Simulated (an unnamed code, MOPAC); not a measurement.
Molecule: AlOH (charge 0, singlet). SMILES: [OH][Al]
Geometry from a B3LYP-D3(BJ)/def2-TZVP (unnamed code) optimisation:
```
O
H 1 0.9528
Al 1 1.6815 2 180.00
```
Charge 0, spin multiplicity 1.

Wanted: vertical ionisation energy to the doublet, in eV. Conventions: each state is the SCF solution reached for its charge and spin; non-relativistic; dispersion terms only where a functional's name holds one; spin-orbit terms left out; open shells spin-unrestricted; frozen cores in correlated levels; six Cartesian d functions in 6-31G* and its kin unless marked 5d. CBS marks a two-point X^-3 extrapolation of the correlation energy; Hartree-Fock from the larger set. First-principles rows: single points at B3LYP-D3(BJ) geometries (unnamed code). Semi-empirical rows: differences of heats of formation at the shared geometry for vertical values.

```tsv
species	coefficient	E at HF/6-31G* (unnamed code), Eh	E at wB97X-V/def2-TZVPD (unnamed code), Eh	heat of formation at MNDO (MOPAC), kcal/mol
charge 1, doublet	+1	-317.09185	-317.93213	131.26
charge 0, singlet	-1	-317.38158	-318.26423	-55.78
```

Coupled cluster (unnamed code) is a level with limits of its own, used here on species with T1 under 0.025 (0.045 for open shells) and stable references: CCSD(T)/CBS(aug-cc-pV(T+d)Z,aug-cc-pV(Q+d)Z). Value to compare with, CCSD(T)/CBS(aug-cc-pV(T+d)Z,aug-cc-pV(Q+d)Z) (unnamed code): 9.04 eV. 1 Eh = 27.2114 eV and 1 eV = 23.0605 kcal/mol.

### Question
Compute it at each level from the table, and compare with CCSD(T)/CBS(aug-cc-pV(T+d)Z,aug-cc-pV(Q+d)Z) (unnamed code).

### Answer

- HF/6-31G*: the sum of coefficient times E is 0.28973 Eh, or 7.884 eV. Result: 7.88 eV. Its difference against CCSD(T)/CBS(aug-cc-pV(T+d)Z,aug-cc-pV(Q+d)Z) (unnamed code) is -1.16 eV.
- wB97X-V/def2-TZVPD: the sum of coefficient times E is 0.33210 Eh, or 9.037 eV. Result: 9.04 eV. Its difference against CCSD(T)/CBS(aug-cc-pV(T+d)Z,aug-cc-pV(Q+d)Z) (unnamed code) is 0.00 eV.
- MNDO: the sum of coefficient times heat of formation is 187.04 kcal/mol, or 8.11 eV. Its difference against CCSD(T)/CBS(aug-cc-pV(T+d)Z,aug-cc-pV(Q+d)Z) (unnamed code) is -0.93 eV.
